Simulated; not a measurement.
One reagent, a row of partners

Four-centre ligand exchange: NH₃ meets different compounds of B. Each row is one chosen step, not always the lowest open to these reactants.

Gas-phase electronic energies, without zero-point energy, by CCSD(T) at an estimated basis limit (MP2 extrapolated from triple and quadruple zeta, plus CCSD(T) − MP2 in triple zeta); the program, def2-TZVPP and QZVPP, frozen cores, on PBE0-D4/def2-TZVP structures. Extrapolation: Hartree–Fock as exp(−7.88 √X), correlation as X^−2.97. All energies, in eV, count from the separated reactants, without counterpoise correction; the start and end structures are the complexes reached by relaxing down from the saddle, and deeper ones may exist. Brackets give SMILES, or, where every atom is bracketed, only which atoms are joined. Steps whose reference was doubtful or whose search ended elsewhere are left out.

| reactants | products | broken | formed | start structure | saddle | end structure | saddle by PBE-D4/TZ |
| --- | --- | --- | --- | --- | --- | --- | --- |
| C₂H₇B ([BH2][CH2][CH3]) + NH₃ | BNH₄ ([BH2][NH2]) + C₂H₆ (CC) | B–C, H–N | B–N, C–H | -1.138 | 0.755 | -1.569 | 0.333 |
| CH₅B ([BH2][CH3]) + NH₃ | BNH₄ ([BH2][NH2]) + CH₄ | B–C, H–N | B–N, C–H | -1.116 | ? | -1.545 | 0.362 |
| BH₂Br ([BH2][Br]) + NH₃ | BNH₄ ([BH2][NH2]) + HBr | B–Br, H–N | Br–H, B–N | -1.358 | 0.000 | -0.665 | -0.315 |
| CH₆BN ([BH2][NH][CH3]) + NH₃ | BNH₄ ([BH2][NH2]) + CH₅N ([CH3][NH2]), still joined by a dative B–N bond | B–N, H–N | B–N, H–N | -0.074 | 0.673 | -0.273 | 0.355 |
| BH₃O ([BH2][OH]) + NH₃ | BNH₄ ([BH2][NH2]) + H₂O | B–O, H–N | B–N, H–O | -0.523 | 0.572 | -0.210 | 0.244 |
| CH₅BO ([BH2][O][CH3]) + NH₃ | BNH₄ ([BH2][NH2]) + CH₄O ([CH3][OH]) | B–O, H–N | B–N, H–O | -0.478 | 0.540 | -0.134 | 0.235 |

Question: Fit a straight line of the saddle against the PBE-D4 saddle to the 5 complete rows, and use it to predict the missing value.

Answer: Means: x̄ = 0.170, ȳ = 0.508. Σ(x − x̄)(y − ȳ) = 0.324 and Σ(x − x̄)² = 0.3057, so the slope is 1.060 (correlation 0.99). For x = 0.362: y = 0.508 + 1.060 × (0.362 − (0.170)) = 0.712 eV. The calculation gives 0.792 eV, so the line misses by 0.080 eV (this x lies outside the fitted range).

Above its own start structure that saddle lies 1.908 eV.

Question: How do the PBE-D4 saddles lie against the coupled-cluster estimate?

Answer: All lower, by 0.304 to 0.431 eV.

The T1 diagnostic stays at or below 0.014. The filled d shells of Br are correlated in sets not built for that, so values that involve them are less sure.

For scale, one of the runs: CCSD(T)/def2-TZVPP, 264 basis functions, launched by `dft run in.yaml --threads 4 --pin off --events-out ev --progress --plain --max-ram 9574MiB`. Time: 6.4 min of wall clock on 4 CPU threads of an AMD EPYC; the host was shared. Peak host memory: 6.8 GiB.
